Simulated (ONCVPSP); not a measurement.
# PBE ONCV dataset for gold (Au), fully relativistic all-electron reference.

ONCVPSP 4.0.1 input, shortened (lines: element, Z, core and valence counts, functional; n l f; lmax; l rc ep ncon nbas qcut; lloc lpopt rc5 dvloc0; l nproj debl; icmod fcfact rcfact), PBE, fully relativistic:

```
  Au 79.00   10    4        4      upf
    1    0    2.00
    2    0    2.00
    2    1    6.00
    3    0    2.00
    3    1    6.00
    3    2   10.00
    4    0    2.00
    4    1    6.00
    4    2   10.00
    4    3   14.00
    5    0    2.00
    5    1    6.00
    5    2   10.00
    6    0    1.00
    2
    0    1.20    0.00    5   10    9.60
    1    1.35    0.00    3    6    8.10
    2    2.25    0.00    4    8    8.30
    4    5    0.95    3.00
    0    2    3.50
    1    2    3.00
    2    2    1.60
    3    5.25    1.30
```

Open shells are filled in proportion to 2j + 1.

All-electron outer shells of the reference configuration (PBE, scalar-relativistic, ld1.x):

```tsv
shell	level (eV)	outermost node (bohr)	outermost maximum (bohr)
5s	-108.37	0.48	0.84
4f	-81.12	–	0.37
5p	-59.78	0.52	0.96
5d	-6.88	0.56	1.21
6s	-5.76	1.11	2.32
```

Does this generation succeed?

No. ONCVPSP 4.0.1 stopped with "ERROR pspot: first pseudo wave function has node, program will stop": the optimised pseudo-wave of the first projector has a node, so the radial equation cannot be inverted for a potential. It happened in the s channel.

The ONCVPSP run behind this lasted 0.37 s of wall time on one thread (processor not recorded).
